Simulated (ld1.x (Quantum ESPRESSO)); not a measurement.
# Fr: ultrasoft pseudisation with revPBE, fully relativistic reference atom.

The input file (ld1.x (Quantum ESPRESSO) 7.5):

```
&input
   title='Fr', zed=87., rel=2, dft='REVPBE', iswitch=3,
   config='[Rn] 6d0.5 7s0.5 7p0', rel_dist='average',
   nld=5, rlderiv=4.65, eminld=-4.0, emaxld=5.0, deld=0.02
 /
 &inputp
   pseudotype=3, tm=.true., lloc=-1, rcloc=3.55,
   nlcc=.true., rcore=2.15,
   which_augfun='PSQ', rmatch_augfun_nc=.true.,
   file_pseudopw='Fr.UPF', file_wfcaegen='ae.wfc', file_wfcncgen='nc.wfc', file_beta='beta', file_chi='chi', file_wfcusgen='us.wfc'
 /
6
6S  1  0   2.00   0.00  2.25  2.50  0.0
7S  2  0   0.50   0.00  2.25  2.50  0.0
6P  2  1   6.00   0.00  2.95  3.55  0.0
7P  3  1   0.00   0.00  2.95  3.55  0.0
6D  3  2   0.50   0.00  3.55  4.30  0.0
6D  3  2   0.00   1.40  3.55  4.30  0.0
 &test
   configts(1)='6s2 6p6 6d0.5 7s0.5 7p0'
 /
```

Command:

```bash
ld1.x < Fr.in > Fr.out
```

Resulting log (shortened: banner, matrices, multipoles, cross overlaps and the repeated all-electron block are left out):

```
Program LD1 v.7.5
 classical turning point too close to mesh           7           0          -1
 classical turning point too close to mesh           7           1           1
 classical turning point too close to mesh           7           1          -2
     --------------------------- All-electron run ----------------------------

     Fr
     dirac relativistic calculation

     atomic number is 87.00
     dft =REVPBE   lsd =0 sic =0 latt =0  beta=0.20 tr2=1.0E-14
     Exchange-correlation= REVPBE
                           (   1   4   4   4   0   0   0)
     mesh =1287 r(mesh) = 100.39294 a.u. xmin = -7.00 dx = 0.01250
     1 Ry =  13.60569312 eV, c = 137.03599908

     n l j   nl                  e(Ry)          e(Ha)          e(eV)
     Spin orbit split results
     1 0 0.5 1S 1( 2.00)     -7439.0986     -3719.5493   -101214.0922
     2 0 0.5 2S 1( 2.00)     -1359.4834      -679.7417    -18496.7140
     2 1 0.5 2P 1( 2.00)     -1308.0899      -654.0449    -17797.4693
     2 1 1.5 2P 1( 4.00)     -1094.2016      -547.1008    -14887.3706
     3 0 0.5 3S 1( 2.00)      -335.2849      -167.6424     -4561.7829
     3 1 0.5 3P 1( 2.00)      -312.0553      -156.0277     -4245.7292
     3 1 1.5 3P 1( 4.00)      -263.5185      -131.7593     -3585.3521
     4 0 0.5 4S 1( 2.00)       -81.1220       -40.5610     -1103.7214
     4 1 0.5 4P 1( 2.00)       -70.8587       -35.4293      -964.0814
     4 1 1.5 4P 1( 4.00)       -58.5817       -29.2908      -797.0440
     3 2 1.5 3D 1( 4.00)      -226.1473      -113.0737     -3076.8914
     3 2 2.5 3D 1( 6.00)      -216.0384      -108.0192     -2939.3525
     5 0 0.5 5S 1( 2.00)       -16.2521        -8.1261      -221.1213
     5 1 0.5 5P 1( 2.00)       -12.4911        -6.2455      -169.9499
     5 1 1.5 5P 1( 4.00)        -9.8640        -4.9320      -134.2063
     4 2 1.5 4D 1( 4.00)       -42.0675       -21.0338      -572.3577
     4 2 2.5 4D 1( 6.00)       -39.7844       -19.8922      -541.2942
     6 0 0.5 6S 1( 2.00)        -2.1032        -1.0516       -28.6153
     5 2 1.5 5D 1( 4.00)        -4.4529        -2.2264       -60.5847
     5 2 2.5 5D 1( 6.00)        -4.0883        -2.0441       -55.6240
     4 3 2.5 4F 1( 6.00)       -18.1988        -9.0994      -247.6078
     4 3 3.5 4F 1( 8.00)       -17.6389        -8.8195      -239.9900
     6 1 0.5 6P 1( 2.00)        -1.1703        -0.5852       -15.9231
     6 1 1.5 6P 1( 4.00)        -0.8360        -0.4180       -11.3745
     6 2 1.5 6D 1( 0.20)        -0.0342        -0.0171        -0.4653
     6 2 2.5 6D 1( 0.30)        -0.0292        -0.0146        -0.3969
     7 0 0.5 7S 1( 0.50)        -0.1700        -0.0850        -2.3136
     7 1 0.5 7P 1( 0.00)        -0.0684        -0.0342        -0.9312
     7 1 1.5 7P 1( 0.00)        -0.0554        -0.0277        -0.7532
     Averaged results
     1 0     1S 1( 2.00)     -7439.0986     -3719.5493   -101214.0922
     2 0     2S 1( 2.00)     -1359.4834      -679.7417    -18496.7140
     2 1     2P 1( 6.00)     -1165.4977      -582.7488    -15857.4035
     3 0     3S 1( 2.00)      -335.2849      -167.6424     -4561.7829
     3 1     3P 1( 6.00)      -279.6975      -139.8487     -3805.4778
     4 0     4S 1( 2.00)       -81.1220       -40.5610     -1103.7214
     4 1     4P 1( 6.00)       -62.6740       -31.3370      -852.7231
     3 2     3D 1(10.00)      -220.0820      -110.0410     -2994.3681
     5 0     5S 1( 2.00)       -16.2521        -8.1261      -221.1213
     5 1     5P 1( 6.00)       -10.7397        -5.3698      -146.1208
     4 2     4D 1(10.00)       -40.6976       -20.3488      -553.7196
     6 0     6S 1( 2.00)        -2.1032        -1.0516       -28.6153
     5 2     5D 1(10.00)        -4.2341        -2.1171       -57.6083
     4 3     4F 1(14.00)       -17.8789        -8.9394      -243.2548
     6 1     6P 1( 6.00)        -0.9474        -0.4737       -12.8907
     6 2     6D 1( 0.50)        -0.0312        -0.0156        -0.4242
     7 0     7S 1( 0.50)        -0.1700        -0.0850        -2.3136
     7 1     7P 1( 0.00)        -0.0597        -0.0299        -0.8125

     final scf error:  6.0E-15 reached in  28 iterations

     Etot =  -48658.379067 Ry,  -24329.189534 Ha, -662030.973450 eV

     Ekin =   58063.679843 Ry,   29031.839922 Ha,  789996.609538 eV
     Encl = -124295.679734 Ry,  -62147.839867 Ha,-1691128.874976 eV
     Eh   =   18440.571345 Ry,    9220.285673 Ha,  250896.754737 eV
     Exc  =    -866.950522 Ry,    -433.475261 Ha,  -11795.462749 eV

     normalization and overlap integrals

     s(1S/1S) =  1.000000  <r> =   0.0148  <r2> =    0.0003  r(max) =   0.0090
     s(2S/2S) =  1.000000  <r> =   0.0614  <r2> =    0.0045  r(max) =   0.0528
     s(2P/2P) =  1.000000  <r> =   0.0501  <r2> =    0.0032  r(max) =   0.0386
     s(2P/2P) =  1.000000  <r> =   0.0597  <r2> =    0.0043  r(max) =   0.0466
     s(3S/3S) =  1.000000  <r> =   0.1598  <r2> =    0.0294  r(max) =   0.1491
     s(3P/3P) =  1.000000  <r> =   0.1506  <r2> =    0.0265  r(max) =   0.1383
     s(3P/3P) =  1.000000  <r> =   0.1679  <r2> =    0.0328  r(max) =   0.1548
     s(4S/4S) =  1.000000  <r> =   0.3499  <r2> =    0.1383  r(max) =   0.3317
     s(4P/4P) =  1.000000  <r> =   0.3495  <r2> =    0.1391  r(max) =   0.3276
     s(4P/4P) =  1.000000  <r> =   0.3849  <r2> =    0.1684  r(max) =   0.3621
     s(3D/3D) =  1.000000  <r> =   0.1453  <r2> =    0.0248  r(max) =   0.1205
     s(3D/3D) =  1.000000  <r> =   0.1505  <r2> =    0.0264  r(max) =   0.1236
     s(5S/5S) =  1.000000  <r> =   0.7506  <r2> =    0.6302  r(max) =   0.7023
     s(5P/5P) =  1.000000  <r> =   0.7894  <r2> =    0.7005  r(max) =   0.7291
     s(5P/5P) =  1.000000  <r> =   0.8719  <r2> =    0.8545  r(max) =   0.8058
     s(4D/4D) =  1.000000  <r> =   0.3850  <r2> =    0.1710  r(max) =   0.3531
     s(4D/4D) =  1.000000  <r> =   0.3960  <r2> =    0.1806  r(max) =   0.3621
     s(6S/6S) =  1.000000  <r> =   1.7673  <r2> =    3.5032  r(max) =   1.5826
     s(5D/5D) =  1.000000  <r> =   1.0166  <r2> =    1.1802  r(max) =   0.8906
     s(5D/5D) =  1.000000  <r> =   1.0494  <r2> =    1.2583  r(max) =   0.9246
     s(4F/4F) =  1.000000  <r> =   0.3944  <r2> =    0.1839  r(max) =   0.3116
     s(4F/4F) =  1.000000  <r> =   0.4002  <r2> =    0.1891  r(max) =   0.3156
     s(6P/6P) =  1.000000  <r> =   2.0542  <r2> =    4.7794  r(max) =   1.7711
     s(6P/6P) =  1.000000  <r> =   2.3454  <r2> =    6.2510  r(max) =   2.0069
     s(6D/6D) =  1.000000  <r> =   7.2684  <r2> =   69.6417  r(max) =   4.0414
     s(6D/6D) =  1.000000  <r> =   8.1313  <r2> =   86.5519  r(max) =   4.9983
     s(7S/7S) =  1.000000  <r> =   5.5494  <r2> =   35.2860  r(max) =   4.5795
     s(7P/7P) =  1.000000  <r> =   8.1321  <r2> =   76.6533  r(max) =   6.5804
     s(7P/7P) =  1.000000  <r> =   9.2615  <r2> =   99.0558  r(max) =   7.5503

     ------------------------ End of All-electron run ------------------------

     --------------------- Generating US pseudopotential ---------------------

      Generating local potential from pseudized AE potential:
      Matching radius rcloc =   3.5500

      Local pseudo, rcloc= 3.522 Estimated cut-off energy=     2.02 Ry

      Computing core charge for nlcc:

       r > 2.16 : true rho core
       r < 2.16 : rho core = a sin(br)/r    a=   0.58  b=   1.31

      Integrated core pseudo-charge :   1.11

     Fully relativistic calculation: |psi|^2

     Wfc 6S LC norm =  0.99980876 SC norm =  0.00019124 missing  0.00000000

     Wfc 7S LC norm =  0.99998238 SC norm =  0.00001680 missing  0.00000081

     Wfc 6P LC norm =  0.99986060 SC norm =  0.00013939 missing  0.00000001

     Wfc 6P LC norm =  0.99989386 SC norm =  0.00010606 missing  0.00000008

     Wfc 7P LC norm =  0.99999302 SC norm =  0.00000680 missing  0.00000017

     Wfc 7P LC norm =  0.99999469 SC norm =  0.00000441 missing  0.00000090

     Wfc 6D LC norm =  0.99998740 SC norm =  0.00001235 missing  0.00000025

     Wfc 6D LC norm =  0.99999030 SC norm =  0.00000809 missing  0.00000160
      Wfc-us  6S rcutus= 2.482  Estimated cut-off energy=     8.65 Ry
      Wfc-us  7S rcutus= 2.482  Estimated cut-off energy=    16.44 Ry
      Wfc-us  6P rcutus= 3.522  Estimated cut-off energy=     7.00 Ry
      Wfc-us  6P rcutus= 3.522  Estimated cut-off energy=     6.81 Ry
      Wfc-us  7P rcutus= 3.522  Estimated cut-off energy=    13.03 Ry
      Wfc-us  7P rcutus= 3.522  Estimated cut-off energy=    12.32 Ry
      Wfc-us  6D rcutus= 4.302  Estimated cut-off energy=     6.00 Ry
      Wfc-us  6D rcutus= 4.302  Estimated cut-off energy=     5.96 Ry
      Wfc-us  6D rcutus= 4.302  Estimated cut-off energy=     5.70 Ry
      Wfc-us  6D rcutus= 4.302  Estimated cut-off energy=     5.58 Ry

     Q pseudized with Bessel functions
     Expected ecutrho=      66.6276 due to l1=  0   l2=  2

     ------------------- End of pseudopotential generation -------------------

 classical turning point too close to mesh           7           0          -1
 classical turning point too close to mesh           7           1           1
 classical turning point too close to mesh           7           1          -2
     Computing logarithmic derivative in   4.66628
     Computing logarithmic derivative in   4.66628
     Computing the partial wave expansion
     R is outside the sphere for l=    0 j= 0.50
     R is outside the sphere for l=    0 j= 0.50
     R is outside the sphere for l=    1 j= 0.50
     R is outside the sphere for l=    1 j= 0.50
     R is outside the sphere for l=    1 j= 1.50
     R is outside the sphere for l=    1 j= 1.50
     R is outside the sphere for l=    2 j= 1.50
     R is outside the sphere for l=    2 j= 1.50
     R is outside the sphere for l=    2 j= 2.50
     R is outside the sphere for l=    2 j= 2.50

     ---------------------- Testing the pseudopotential ----------------------

     Fr
     dirac relativistic calculation

     atomic number is 87.00   valence charge is  9.00
     dft =REVPBE   lsd =0 sic =0 latt =0  beta=0.20 tr2=1.0E-14
     mesh =1287 r(mesh) = 100.39294 xmin = -7.00 dx = 0.01250

     n l  j  nl             e AE (Ry)       e PS (Ry)    De AE-PS (Ry)
     1 0 0.5 6S   1( 2.00)       -2.10319       -2.10319       -0.00000
     2 1 0.5 6P   1( 2.00)       -1.17032       -1.17032       -0.00000
     2 1 1.5 6P   1( 4.00)       -0.83601       -0.83601       -0.00000
     3 2 1.5 6D   1( 0.20)       -0.03420       -0.03420       -0.00000
     3 2 2.5 6D   1( 0.30)       -0.02917       -0.02917       -0.00000
     2 0 0.5 7S   1( 0.50)       -0.17005       -0.17005       -0.00000
     3 1 0.5 7P   1( 0.00)       -0.06844       -0.06844       -0.00000
     3 1 1.5 7P   1( 0.00)       -0.05536       -0.05536       -0.00000

     eps = 2.6E-15  iter =  3

     Etot =  -48658.379067 Ry,  -24329.189534 Ha, -662030.973450 eV
     Etotps =   -40.131777 Ry,     -20.065888 Ha,    -546.020636 eV

     Ekin =       9.649278 Ry,       4.824639 Ha,     131.285117 eV
     Encl =     -71.182193 Ry,     -35.591097 Ha,    -968.483077 eV
     Ehrt =      30.938738 Ry,      15.469369 Ha,     420.942979 eV
     Ecxc =      -7.155179 Ry,      -3.577589 Ha,     -97.351167 eV
     (Ecc =      -0.614574 Ry,      -0.307287 Ha,      -8.361708 eV)
     Epseu=      -2.382421 Ry,      -1.191210 Ha,     -32.414487 eV

     ---------------------- End of pseudopotential test ----------------------
```

The ghost test of this file was not conclusive. Its overlap operator is not positive definite in a basis up to 400 Ry (lowest eigenvalue s -0.14, p1/2 -0.08, p3/2 -2.07), so the file is unfit for use: the generalised eigenproblem breaks down once the basis is large enough, and its test numbers describe a broken file.

Generation and configuration tests took about 2.8 s on one core of a shared server CPU.

Transferability test of the new file with ld1.x, input:

```
&input
   title='Fr', zed=87., rel=2, dft='REVPBE', iswitch=2,
   config='[Rn] 6d0.5 7s0.5 7p0', rel_dist='average'
 /
 &test
   file_pseudo='Fr.UPF', nconf=8,
   configts(1)='6s2 6p6 6d0.5 7s0.5 7p0',
   configts(2)='6s2 6p6 6d0 7s1 7p0',
   configts(3)='6s2 6p6 6d0 7s0 7p0',
   configts(4)='6s2 6p6 6d0 7s0.5 7p0',
   configts(5)='6s2 6p6 6d1 7s0 7p0',
   configts(6)='6s1 6p6 6d0 7s1 7p0',
   configts(7)='6s2 6p6 6d0 7s0 7p1',
   configts(8)='6s2 6p5 6d0 7s1 7p0'
 /
```

```bash
ld1.x < Fr.test.in > Fr.test.out
```

Pseudopotential blocks of its output, shortened (energy terms left out):

```
     ---------------------- Testing the pseudopotential ----------------------

     n l  j  nl             e AE (Ry)       e PS (Ry)    De AE-PS (Ry)
     1 0 0.5 6S   1( 2.00)       -2.10319       -2.10319       -0.00000
     2 1 0.5 6P   1( 2.00)       -1.17032       -1.17032       -0.00000
     2 1 1.5 6P   1( 4.00)       -0.83601       -0.83601       -0.00000
     3 2 1.5 6D   1( 0.20)       -0.03420       -0.03420       -0.00000
     3 2 2.5 6D   1( 0.30)       -0.02917       -0.02917       -0.00000
     2 0 0.5 7S   1( 0.50)       -0.17005       -0.17005       -0.00000
     3 1 0.5 7P   1( 0.00)       -0.06844       -0.06844       -0.00000
     3 1 1.5 7P   1( 0.00)       -0.05536       -0.05536       -0.00000

     eps = 2.6E-15  iter =  3

     Etot =  -48658.379067 Ry,  -24329.189534 Ha, -662030.973450 eV
     Etotps =   -40.131777 Ry,     -20.065888 Ha,    -546.020636 eV

     ---------------------- End of pseudopotential test ----------------------

          ---------------------- Testing the pseudopotential ----------------------

     n l  j  nl             e AE (Ry)       e PS (Ry)    De AE-PS (Ry)
     1 0 0.5 6S   1( 2.00)       -2.07512       -2.07571        0.00059
     2 1 0.5 6P   1( 2.00)       -1.14221       -1.14265        0.00044
     2 1 1.5 6P   1( 4.00)       -0.80810       -0.80842        0.00032
     3 2 1.5 6D   1( 0.00)       -0.01775       -0.01779        0.00004
     3 2 2.5 6D   1( 0.00)       -0.01330       -0.01333        0.00003
     2 0 0.5 7S   1( 1.00)       -0.15428       -0.15427       -0.00001
     3 1 0.5 7P   1( 0.00)       -0.05453       -0.05461        0.00008
     3 1 1.5 7P   1( 0.00)       -0.04150       -0.04156        0.00006

     eps = 7.6E-15  iter = 13

     Etot =  -48658.448423 Ry,  -24329.224211 Ha, -662031.917078 eV
     Etotps =   -40.201110 Ry,     -20.100555 Ha,    -546.963963 eV
     dEtot_ae =      -0.069355 Ry
     dEtot_ps =      -0.069333 Ry,   Delta E=      -0.000022 Ry

     ---------------------- End of pseudopotential test ----------------------

          ---------------------- Testing the pseudopotential ----------------------

     n l  j  nl             e AE (Ry)       e PS (Ry)    De AE-PS (Ry)
     1 0 0.5 6S   1( 2.00)       -2.45951       -2.46108        0.00156
     2 1 0.5 6P   1( 2.00)       -1.52394       -1.52518        0.00124
     2 1 1.5 6P   1( 4.00)       -1.18541       -1.18629        0.00088
     3 2 1.5 6D   1( 0.00)       -0.30599       -0.30635        0.00036
     3 2 2.5 6D   1( 0.00)       -0.29117       -0.29146        0.00029
     2 0 0.5 7S   1( 0.00)       -0.43700       -0.43714        0.00014
     3 1 0.5 7P   1( 0.00)       -0.28052       -0.28106        0.00053
     3 1 1.5 7P   1( 0.00)       -0.24445       -0.24509        0.00064

     eps = 6.7E-18  iter =  8

     Etot =  -48658.157557 Ry,  -24329.078778 Ha, -662027.959645 eV
     Etotps =   -39.910212 Ry,     -19.955106 Ha,    -543.006102 eV
     dEtot_ae =       0.221511 Ry
     dEtot_ps =       0.221564 Ry,   Delta E=      -0.000054 Ry

     ---------------------- End of pseudopotential test ----------------------

          ---------------------- Testing the pseudopotential ----------------------

     n l  j  nl             e AE (Ry)       e PS (Ry)    De AE-PS (Ry)
     1 0 0.5 6S   1( 2.00)       -2.25521       -2.25603        0.00081
     2 1 0.5 6P   1( 2.00)       -1.32144       -1.32206        0.00062
     2 1 1.5 6P   1( 4.00)       -0.98569       -0.98612        0.00043
     3 2 1.5 6D   1( 0.00)       -0.14746       -0.14756        0.00010
     3 2 2.5 6D   1( 0.00)       -0.13754       -0.13763        0.00008
     2 0 0.5 7S   1( 0.50)       -0.28695       -0.28696        0.00001
     3 1 0.5 7P   1( 0.00)       -0.16274       -0.16285        0.00012
     3 1 1.5 7P   1( 0.00)       -0.14137       -0.14149        0.00012

     eps = 4.0E-16  iter =  9

     Etot =  -48658.338981 Ry,  -24329.169490 Ha, -662030.428047 eV
     Etotps =   -40.091671 Ry,     -20.045835 Ha,    -545.474968 eV
     dEtot_ae =       0.040086 Ry
     dEtot_ps =       0.040106 Ry,   Delta E=      -0.000019 Ry

     ---------------------- End of pseudopotential test ----------------------

          ---------------------- Testing the pseudopotential ----------------------

     n l  j  nl             e AE (Ry)       e PS (Ry)    De AE-PS (Ry)
     1 0 0.5 6S   1( 2.00)       -2.12486       -2.12436       -0.00051
     2 1 0.5 6P   1( 2.00)       -1.19207       -1.19172       -0.00035
     2 1 1.5 6P   1( 4.00)       -0.85762       -0.85738       -0.00024
     3 2 1.5 6D   1( 0.40)       -0.04796       -0.04796        0.00000
     3 2 2.5 6D   1( 0.60)       -0.04255       -0.04256        0.00001
     2 0 0.5 7S   1( 0.00)       -0.18146       -0.18154        0.00008
     3 1 0.5 7P   1( 0.00)       -0.08144       -0.08140       -0.00004
     3 1 1.5 7P   1( 0.00)       -0.06899       -0.06897       -0.00002

     eps = 9.6E-15  iter = 15

     Etot =  -48658.310062 Ry,  -24329.155031 Ha, -662030.034593 eV
     Etotps =   -40.062745 Ry,     -20.031373 Ha,    -545.081417 eV
     dEtot_ae =       0.069005 Ry
     dEtot_ps =       0.069031 Ry,   Delta E=      -0.000027 Ry

     ---------------------- End of pseudopotential test ----------------------
```

The test run then stopped with an error in chargeps: “negative rho”.
